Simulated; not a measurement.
`C=C[SiH2]I` + CH₃SH → `CS[SiH2]I` + ethylene at 600 K and 1 bar (ligand exchange at the Si–C bond).

Gas-phase electronic energies from the program, PBE0-D4/def2-TZVP geometries. CBS: MP2 limit from def2 TZ/QZ plus the TZ coupled-cluster correction, frozen cores. This one scheme is used for every species. Elements past krypton have def2 core potentials. For I outer-core shells are correlated without core-valence functions, which leaves a few kJ/mol of doubt a bond. One conformer a species, not always the lowest.

```csv
species,CCSD(T)/CBS energy (Eh),H − E (kJ/mol),S (J/(mol·K))
`C=C[SiH2]I`,-665.64962,211.2,418.0
CH₃SH,-438.22835,152.3,296.8
`CS[SiH2]I`,-1025.41950,207.1,444.5
`C=C`,-78.48111,161.6,257.2
```

H − E and S are ideal-gas, rigid-rotor, harmonic terms from PBE0-D4/def2-TZVP, for one conformer and one mirror image of each species. 1 Eh = 2625.50 kJ/mol, R = 8.31446 J/(mol·K).

By hand: ΔE, ΔH, ΔS and ΔG.

ΔE = (-1025.41950) + (-78.48111) − (-665.64962) − (-438.22835) = -0.02264 Eh = -59.4 kJ/mol. Δ(H − E) = 207.1 + 161.6 − 211.2 − 152.3 = 5.2, so ΔH = -54.2 kJ/mol. ΔS = 444.5 + 257.2 − 418.0 − 296.8 = -13.1 J/(mol·K). ΔG = -54.2 − 600 × (-13.1)/1000 = -46.3 kJ/mol.

By hand: the equilibrium constant, and the temperature at which ΔG would vanish if ΔH and ΔS stayed fixed.

log₁₀ K = −ΔG/(RT ln 10) = 4.0. ΔG = 0 at ΔH/ΔS = 4137 K, far beyond where these terms or the molecules hold.

The number of gas molecules stays the same, so ΔS is small and ΔH decides. A doubt of 5 kJ/mol in ΔE shifts log₁₀ K by 0.4 here. Other conformers and mirror images would add mixing entropy, several J/(mol·K) or more a flexible species. These are equilibria of isolated gas molecules and say nothing of rates. Largest T1 diagnostic: 0.011 (customary marks: 0.02 for closed shells, 0.045 for open ones).

Wall times of runs on species here (6 to 9 atoms): PBE0-D4/def2-TZVP relaxation (4 runs), 2.7 to 30 s each; PBE0-D4/def2-TZVP vibrational analysis (4 runs), 7.5 s to 2.2 min each. They ran on 2 to 4 threads of various AMD EPYC, Arm Neoverse and Intel Xeon processors (where recorded). Some hosts were shared, and the program was a development build.
